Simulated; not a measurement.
Reaction (redistribution): `BSB(O)Cl` + `[AlH2][CH2]Cl` → `OB(Cl)CCl` + `B[S][AlH2]`

Program: an electronic-structure code. Geometries: PBE0-D4/def2-TZVP. ΔE: electronic, gas phase. CCSD(T)/CBS adds triple-zeta CCSD(T) − MP2 to the extrapolated MP2 energy (def2 sets, frozen cores). Functionals use def2-TZVPP. Each species was taken in one conformer, which may not be the lowest.

```
  level  ΔE (kJ/mol)
 B2PLYP        -87.8
r2SCANh        -89.3
```

**Question.** What does CCSD(T)/CBS give? (Best estimate.)

**Answer.** Computed: -89.1 kJ/mol. The listed levels differ from it by 1.3, -0.2 kJ/mol.

Largest T1 diagnostic among the species: 0.014.

From BLYP to BHLYP (50 % exact exchange), in def2-TZVPP and without D4, ΔE moves by −7.4 kJ/mol. Leaving LDA and LC-ωPBE aside and taking each functional with its dispersion term where it has one, the values, not all of them listed here, spread over 8.6 kJ/mol, from PBE-QIDH to BLYP-D4. LDA lies −3.9 kJ/mol from PBE without D4.

CCSD(T)/CBS has its own doubt, a few kJ/mol and more with outer-core shells, so smaller differences from it don't rank the levels.

Wall-clock times of runs on species here (7 to 8 atoms): BLYP-D4/def2-TZVPP single point (4 runs), 1.6 to 3.2 s each; PBE0-D4/def2-TZVP vibrational analysis (4 runs), 59 s to 3.5 min each. They ran on 2 threads of Arm Neoverse V1 or Intel Xeon Platinum 8488C. The hosts were shared, and the program was a development build.
